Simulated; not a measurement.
```yaml
crystal:
  periodic: [false, false, false]
  atoms:
    - {symbol: O, position_ang: [-0.155183, -1.182048, 2.050842]}
    - {symbol: C, position_ang: [-0.300345, -0.169504, 1.200030]}
    - {symbol: C, position_ang: [0.181455, -0.101040, -0.058492]}
    - {symbol: S, position_ang: [1.194985, -1.477267, -0.566871]}
    - {symbol: In, position_ang: [-0.139239, 1.645692, -1.222860]}
    - {symbol: H, position_ang: [0.366450, -1.861492, 1.579955]}
    - {symbol: H, position_ang: [-0.876297, 0.643086, 1.635487]}
    - {symbol: H, position_ang: [0.296198, -2.122892, -1.332128]}
    - {symbol: H, position_ang: [-1.069525, 2.890676, -0.472295]}
    - {symbol: H, position_ang: [0.501481, 1.734789, -2.813668]}
basis:
  gaussian: {orbitals: def2-SVP, nuclear_model: gaussian}
hamiltonian: {xc: {name: HF}}
correlation: {method: mp2, frozen_orbitals: {O: 9}}
```

```sh
$ dft run in.yaml --threads 4 --pin off --events-out ev --progress --plain --max-ram 10444MiB
```

It prints (some lines left out):

```
Functional definition: HF
Error: "frozen_orbitals" has no count for C
```

Question: What is wrong with this run?

Answer: Frozen orbitals are typed for one element alone, and the program wants a count for each. The program refused the input.
